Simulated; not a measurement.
`CC(F)[TeH]` + `N[PH][AlH2]` → `NP[TeH]` + `C[CH](F)[AlH2]`  (redistribution)

Gas-phase electronic energies from the program, PBE0-D4/def2-TZVP geometries. CCSD(T)/CBS adds triple-zeta CCSD(T) − MP2 to the extrapolated MP2 energy (def2 sets, frozen cores). Functionals use def2-TZVPP. HSE06 is defined as in plane-wave codes. Elements past krypton have def2 core potentials. For Te outer-core shells are correlated without core-valence functions, which leaves a few kJ/mol of doubt a bond. Each species was taken in one conformer, which may not be the lowest.

| level | ΔE (kJ/mol) | difference from CCSD(T)/CBS |
| --- | --- | --- |
| B97M-V | -24.6 | 0.4 |
| r2SCAN0-D4 | -29.1 | -4.1 |
| HSE06-D4 | -28.5 | -3.5 |
| ωB97X-V | -26.3 | -1.3 |
| ωB97M-V | -31.5 | -6.5 |
| PBE0 | -28.5 | -3.5 |
| HF/def2-SVP | -32.8 | -7.8 |
| CCSD/def2-SVP | -27.4 | -2.4 |
| MP2/def2-TZVPP | -24.8 | 0.2 |
| MP2/CBS(def2) | -28.8 | -3.8 |
| CCSD(T)/CBS | -25.0 | 0 |

Largest T1 diagnostic among the species: 0.013.

From BLYP to BHLYP (50 % exact exchange), in def2-TZVPP and without D4, ΔE moves by +3.2 kJ/mol. Leaving LDA and LC-ωPBE aside and taking each functional with its dispersion term where it has one, the values, not all of them listed here, spread over 9.8 kJ/mol, from BLYP-D4 to B97M-V. LDA lies +3.6 kJ/mol from PBE without D4.

CCSD(T)/CBS has its own doubt, a few kJ/mol and more with outer-core shells, so smaller differences from it don't rank the levels.

Wall times of runs on species here (7 to 10 atoms): BLYP-D4/def2-TZVPP single point (4 runs), 2 to 2.5 s each; CCSD(T)/def2-SVP single point (4 runs), 1.3 to 5 s each; wB97M-V/def2-TZVPP single point (4 runs), 8 to 13 s each; PBE0-D4/def2-TZVP vibrational analysis (4 runs), 60 s to 2.4 min each. They ran on 2 to 4 threads of various AMD EPYC and Arm Neoverse processors. The hosts were shared, so the times are rough. The program was a development build.
